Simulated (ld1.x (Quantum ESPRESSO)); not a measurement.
# Sn (Z = 50): excitation energies, all-electron against TM

- Element: Sn
- Generator: ld1.x (Quantum ESPRESSO) 7.5
- Type: norm-conserving Troullier–Martins (Kleinman–Bylander form)
- Functional: PBEsol
- Relativity: scalar-relativistic
- Frozen core: [Ar] 3d10
- Valence charge: 22
- Reference configuration: 4s2 4p6 4d10 5s1 5p0 (charge +3)
- Partial waves: 4p (bound): rc 1.20 bohr; 4d (bound): rc 1.10 bohr; 4s (bound): rc 0.85 bohr
- Local potential: the s channel
- Core correction: Bessel-smoothed model core inside 0.60 bohr

Occupied shells without a wave of their own: 5s. They enter only through the test configuration that unscreens the potential, and ld1.x also counts them in the model core charge.

Energies are relative to the spin-unpolarised reference configuration 4s2 4p6 4d10 5s1 5p0; without spin polarisation the order of configurations can differ from experiment.

ld1.x takes every shell without a wave as core, so the model core holds the 5s electrons as well and exchange and correlation see them twice. This cancels in the reference configuration, but the file is broken for other ones, and its errors say nothing about a proper core correction.

```tsv
valence configuration	charge	ΔE all-electron (eV)	error AE − PS (meV)
4s2 4p6 4d10 5s2 5p2	0	-51.884	-196
4s2 4p6 4d10 5s2 5p1	+1	-44.986	+42
4s2 4p6 4d10 5s2 5p0	+2	-31.014	+142
4s2 4p6 4d9 5s2 5p3	0	-27.484	-54
4s2 4p6 4d10 5s1 5p2	+1	-37.299	+22
4s2 4p6 4d9 5s2 5p2	+1	-19.233	+215
4s2 4p6 4d10 5s2 5p2.3	-0.3	-52.736	-269
```

The potential misses its own reference levels by up to 0.3 eV.

Time and hardware: the calculation behind this took 2 s of wall time on one thread (processor not recorded).
